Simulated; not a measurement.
Two isomers of C6H12O: A = `CC(=O)CC(C)C`, B = `C=COCCCC`.

Gas-phase electronic energies from the program, PBE0-D4/def2-TZVP geometries. CCSD(T)/CBS is the MP2 limit (def2-TZVPP, def2-QZVPP) plus CCSD(T) − MP2 in def2-TZVPP, frozen cores. Functionals use def2-TZVPP. B3LYP here is the variant with VWN-RPA as its local correlation; programs differ in this. Each species was taken in one conformer, which may not be the lowest.

Q: Which is lower in electronic energy at CCSD(T)/CBS, and by how much? (Best estimate.)

A: Computed: A, by 24.3 kcal/mol.

Q: Give E(B) − E(A) in kcal/mol with ωB97M-V, CCSD(T)/def2-TZVPP, HF/def2-TZVPP, MP2/def2-TZVPP, B3LYP, PBE0-D4, PBE-D4. (An estimate is asked.)

A: Computed: ωB97M-V 24.7, CCSD(T)/def2-TZVPP 24.7, HF/def2-TZVPP 24.5, MP2/def2-TZVPP 26.0, B3LYP 22.7, PBE0-D4 24.6, PBE-D4 24.0. None reverses the order clearly.

Largest T1 diagnostic: 0.012.

Wall times of runs on species here (19 atoms): PBE-D4/def2-TZVPP single point (2 runs), 11 s each; CCSD(T)/def2-TZVPP single point (2 runs), 28 to 41 s each. They ran on one NVIDIA H100 GPU, with 2 threads of AMD EPYC 7R13. The hosts and some GPUs were shared, and the program was a development build.
